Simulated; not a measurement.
Species: Hf III. Configuration: [Xe] 4f14 5d2. Method: scalar-relativistic Kohn-Sham, LDA (Slater exchange, Perdew-Wang correlation), spin-polarised, spherical densities, point nucleus; open shells are filled with parallel spins first (spin-orbit coupling, left out, can overturn this in heavy ions); computed with a radial shooting solver on a logarithmic mesh with Libxc functionals.

Normalised radial functions P(r) = r R(r), r in bohr:

r          5s down  5p down
0.0008033   0.0497   0.0010
0.0009352   0.0559   0.0013
0.00108     0.0624   0.0017
0.001247    0.0696   0.0022
0.001452    0.0779   0.0028
0.001677    0.0864   0.0035
0.001952    0.0961   0.0046
0.002255    0.1058   0.0058
0.002604    0.1161   0.0074
0.003031    0.1273   0.0095
0.003501    0.1380   0.0121
0.004043    0.1486   0.0153
0.004707    0.1592   0.0196
0.005436    0.1681   0.0247
0.006278    0.1752   0.0311
0.007308    0.1799   0.0395
0.00844     0.1806   0.0492
0.009826    0.1763   0.0618
0.01135     0.1660   0.0760
0.01311     0.1484   0.0928
0.01526     0.1208   0.1132
0.01762     0.0851   0.1350
0.02035     0.0401   0.1585
0.02369    -0.0169   0.1840
0.02736    -0.0776   0.2071
0.0316     -0.1409   0.2267
0.03678    -0.2043   0.2396
0.04248    -0.2527   0.2404
0.04945    -0.2812   0.2241
0.05711    -0.2768   0.1880
0.06596    -0.2339   0.1290
0.07679    -0.1433   0.0423
0.08868    -0.0195  -0.0580
0.1024      0.1263  -0.1651
0.1192      0.2757  -0.2668
0.1377      0.3780  -0.3303
0.1603      0.4059  -0.3384
0.1851      0.3317  -0.2743
0.2138      0.1581  -0.1390
0.2489     -0.1005   0.0615
0.2874     -0.3553   0.2662
0.332      -0.5432   0.4331
0.3865     -0.5943   0.5121
0.4463     -0.4674   0.4600
0.5154     -0.1848   0.2811
0.6001      0.2157  -0.0126
0.693       0.6023  -0.3344
0.8068      0.9242  -0.6509
0.9317      1.0892  -0.8733
1.076       1.1023  -0.9876
1.253       0.9773  -0.9850
1.447       0.7785  -0.8851
1.671       0.5571  -0.7245
1.945       0.3475  -0.5310
2.246       0.1971  -0.3589
2.594       0.0985  -0.2192
3.02        0.0406  -0.1154
3.488       0.0149  -0.0553
4.06        0.0042  -0.0218
4.689       0.0010  -0.0076
5.416       0.0002  -0.0022
6.305       0.0000  -0.0005
7.281       0.0000  -0.0001

5s down: eigenvalue -81.970 eV, 4 radial nodes at r = 0.0227, 0.0905, 0.235, 0.554 bohr, <r> = 1.13 bohr, 90 % of the charge inside 1.63 bohr. 5p down: eigenvalue -50.338 eV, 3 radial nodes at r = 0.0818, 0.238, 0.597 bohr, <r> = 1.33 bohr, 90 % of the charge inside 1.96 bohr.

The calculation behind this took 0.41 s (wall time) on one thread (processor not recorded).
